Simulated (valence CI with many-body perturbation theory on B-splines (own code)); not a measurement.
E1 line list for Fr LXXV

Computed by valence CI with perturbative core correlation (CI+MBPT): three valence electrons over a frozen Dirac-Fock core [Ne], a basis of 11 s, 11 p, 9 d, 7 f, 5 g, 2 h, 1 i functions for each j, with the one-electron correlation potential Σ1, the two-electron term Σ2, the three-electron term Σ3, Breit, model QED; selected CI, second order for the rest (own B-spline code, finite nucleus).

The last digits are not significant, and no measured levels were compared; by estimate large intervals hold to a few tenths of a per cent, small ones and those within an open d or f shell to about a per cent.

Lines 151 to 200 of 258 in falling wavelength, among levels below 21077 × 10³ cm⁻¹, chosen from the strongest by gf and those to the six lowest levels. Wavelengths and rates use the calculated energies. Electric multipoles are in the length gauge, E1 and E2 with the static RPA response of the core. Weak lines are less certain than strong ones. Lines between different terms over intervals too small for the method are left out, as are lines whose strength nearly cancels. The highest levels of a list are the least certain.

Levels are named by their leading jj configuration (3d3/2^4 stands for four electrons in 3d with j = 3/2), which in mixed levels can hold well under half, so a name can repeat and another be missing. Letters in brackets count levels of one name in rising energy.

```tsv
λ vac (Å)	Upper	Lower	A (s⁻¹)	S (a.u.) with core polarisation	S without
11.78	(3p1/2 3p3/2 3d5/2) J=5/2 [b]	(3s 3p1/2 3d5/2) J=5/2 [a]	3.50e+12	1.70e-02	1.72e-02
11.75	(3s 3d3/2^2) J=5/2	(3s 3p1/2 3d3/2) J=3/2 [b]	1.43e+13	6.89e-02	6.98e-02
11.75	(3p1/2 3p3/2 3d3/2) J=5/2 [b]	(3s 3p1/2 3d3/2) J=5/2	2.48e+12	1.19e-02	1.21e-02
11.74	(3p1/2 3p3/2^2) J=3/2	(3s 3p1/2 3p3/2) J=3/2 [a]	4.60e+12	1.47e-02	1.49e-02
11.73	(3s 3p3/2 3d3/2) J=3/2 [a]	(3s 3p1/2 3p3/2) J=5/2	6.96e+11	2.22e-03	2.25e-03
11.73	(3s 3d3/2 3d5/2) J=5/2 [a]	(3s 3p1/2 3d5/2) J=7/2	1.28e+12	6.13e-03	6.21e-03
11.69	(3s 3d3/2 3d5/2) J=7/2 [a]	(3s 3p1/2 3d5/2) J=7/2	6.94e+12	4.38e-02	4.43e-02
11.67	(3p1/2 3p3/2 3d3/2) J=3/2 [b]	(3p1/2^2 3p3/2) J=3/2	3.79e+12	1.19e-02	1.21e-02
11.65	(3p1/2 3p3/2 3d3/2) J=5/2 [b]	(3p1/2^2 3p3/2) J=3/2	3.97e+12	1.86e-02	1.89e-02
11.65	(3s 3p3/2 3d3/2) J=3/2 [b]	(3s 3p1/2 3p3/2) J=1/2	5.84e+12	1.82e-02	1.85e-02
11.64	(3s 3p3/2 3d3/2) J=7/2	(3s 3p1/2 3p3/2) J=5/2	6.68e+12	4.16e-02	4.21e-02
11.63	(3s 3p3/2 3d3/2) J=5/2 [a]	(3s 3p1/2 3p3/2) J=5/2	9.05e+12	4.22e-02	4.27e-02
11.60	(3p1/2 3p3/2 3d3/2) J=1/2 [b]	(3p1/2^2 3p3/2) J=3/2	5.17e+12	7.98e-03	8.08e-03
11.59	(3p1/2 3p3/2 3d5/2) J=3/2 [b]	(3s 3p1/2 3d5/2) J=5/2 [a]	1.74e+12	5.33e-03	5.40e-03
11.58	(3s 3d3/2 3d5/2) J=5/2 [b]	(3s 3p1/2 3d5/2) J=3/2	4.39e+12	2.02e-02	2.04e-02
11.55	(3s 3p1/2 3d3/2) J=1/2	(3s 3p1/2^2) J=1/2	9.36e+12	1.42e-02	1.44e-02
11.53	(3s 3d3/2 3d5/2) J=7/2 [b]	(3s 3p1/2 3d5/2) J=5/2 [b]	8.03e+12	4.86e-02	4.92e-02
11.53	(3s 3d3/2 3d5/2) J=5/2 [b]	(3s 3p1/2 3d5/2) J=5/2 [b]	6.67e+12	3.03e-02	3.06e-02
11.53	(3p1/2 3p3/2^2) J=1/2	(3s 3p1/2 3p3/2) J=3/2 [a]	4.06e+12	6.14e-03	6.22e-03
11.52	(3s 3d3/2 3d5/2) J=5/2 [a]	(3s 3p1/2 3d5/2) J=5/2 [a]	5.48e+12	2.48e-02	2.51e-02
11.51	(3p1/2 3d3/2^2) J=1/2	(3p1/2^2 3d3/2) J=3/2	7.26e+12	1.09e-02	1.11e-02
11.51	(3p1/2 3d3/2^2) J=3/2	(3p1/2^2 3d3/2) J=3/2	1.40e+13	4.21e-02	4.27e-02
11.50	(3s 3d3/2^2) J=1/2	(3s 3p1/2 3d3/2) J=3/2 [b]	1.19e+13	1.79e-02	1.82e-02
11.49	(3s 3d3/2 3d5/2) J=3/2 [b]	(3s 3p1/2 3d5/2) J=3/2	8.21e+12	2.46e-02	2.49e-02
11.49	(3s 3d3/2 3d5/2) J=9/2	(3s 3p1/2 3d5/2) J=7/2	1.07e+13	8.03e-02	8.14e-02
11.49	(3s 3p3/2 3d3/2) J=3/2 [b]	(3s 3p1/2 3p3/2) J=3/2 [b]	9.10e+12	2.72e-02	2.76e-02
11.49	(3s 3d3/2 3d5/2) J=7/2 [a]	(3s 3p1/2 3d5/2) J=5/2 [a]	2.50e+12	1.49e-02	1.51e-02
11.48	(3s 3p3/2 3d3/2) J=3/2 [a]	(3s 3p1/2 3p3/2) J=3/2 [a]	9.55e+12	2.85e-02	2.89e-02
11.48	(3p1/2 3p3/2 3d3/2) J=3/2 [b]	(3s 3p1/2 3d3/2) J=3/2 [a]	8.31e+12	2.48e-02	2.51e-02
11.45	(3s 3p3/2 3d3/2) J=1/2 [a]	(3s 3p1/2 3p3/2) J=3/2 [a]	2.92e+12	4.33e-03	4.39e-03
11.44	(3s 3d3/2 3d5/2) J=3/2 [b]	(3s 3p1/2 3d5/2) J=5/2 [b]	4.00e+12	1.18e-02	1.20e-02
11.43	(3s 3d3/2 3d5/2) J=3/2 [a]	(3s 3p1/2 3d5/2) J=5/2 [a]	6.48e+12	1.91e-02	1.94e-02
11.42	(3s 3p1/2 3d3/2) J=3/2 [b]	(3s 3p1/2^2) J=1/2	1.58e+13	4.63e-02	4.69e-02
11.41	(3p1/2 3p3/2 3d3/2) J=1/2 [b]	(3s 3p1/2 3d3/2) J=3/2 [a]	1.88e+12	2.76e-03	2.80e-03
11.41	(3s 3p3/2 3d3/2) J=1/2 [b]	(3s 3p1/2 3p3/2) J=1/2	1.04e+13	1.52e-02	1.54e-02
11.40	(3s 3d3/2 3d5/2) J=7/2 [b]	(3s 3p1/2 3d5/2) J=7/2	6.63e+11	3.88e-03	3.93e-03
11.40	(3s 3d3/2 3d5/2) J=5/2 [b]	(3s 3p1/2 3d5/2) J=7/2	7.55e+11	3.31e-03	3.35e-03
11.39	(3s^2 3d3/2) J=3/2	(3s^2 3p1/2) J=1/2	1.65e+13	4.81e-02	4.87e-02
11.39	(3s 3p3/2 3d3/2) J=5/2 [a]	(3s 3p1/2 3p3/2) J=3/2 [a]	2.33e+12	1.02e-02	1.03e-02
11.37	(3s 3d3/2 3d5/2) J=1/2	(3s 3p1/2 3d5/2) J=3/2	1.37e+13	2.00e-02	2.02e-02
11.37	(3s 3d3/2^2) J=1/2	(3s 3p1/2 3d3/2) J=1/2	9.80e+12	1.42e-02	1.44e-02
11.36	(3s 3d3/2^2) J=3/2	(3p1/2^2 3p3/2) J=3/2	7.49e+12	2.17e-02	2.19e-02
11.34	(3s 3p3/2 3d3/2) J=5/2 [b]	(3s 3p1/2 3p3/2) J=3/2 [b]	2.26e+12	9.77e-03	9.90e-03
11.26	(3s 3d3/2^2) J=5/2	(3s 3p1/2 3d3/2) J=5/2	7.21e+12	3.05e-02	3.09e-02
11.25	(3s 3p3/2 3d3/2) J=1/2 [b]	(3s 3p1/2 3p3/2) J=3/2 [b]	9.45e+10	1.33e-04	1.35e-04
11.25	(3s 3p3/2 3d3/2) J=3/2 [b]	(3s 3p1/2 3p3/2) J=5/2	5.27e+08	1.48e-06	1.51e-06
11.20	(3s 3d3/2 3d5/2) J=5/2 [b]	(3s 3p1/2 3d5/2) J=5/2 [a]	8.84e+11	3.68e-03	3.73e-03
11.17	(3s 3d3/2^2) J=3/2	(3s 3p1/2 3d3/2) J=3/2 [a]	1.67e+12	4.60e-03	4.66e-03
11.11	(3s 3p3/2 3d3/2) J=5/2 [b]	(3s 3p1/2 3p3/2) J=5/2	1.63e+12	6.61e-03	6.70e-03
11.02	(3s 3p3/2 3d3/2) J=3/2 [b]	(3s 3p1/2 3p3/2) J=3/2 [a]	2.69e+11	7.09e-04	7.18e-04
```

The calculation behind this took 96 s on one thread of AMD EPYC 7B13 (Zen 3). The host was shared with other jobs, which can slow a run.
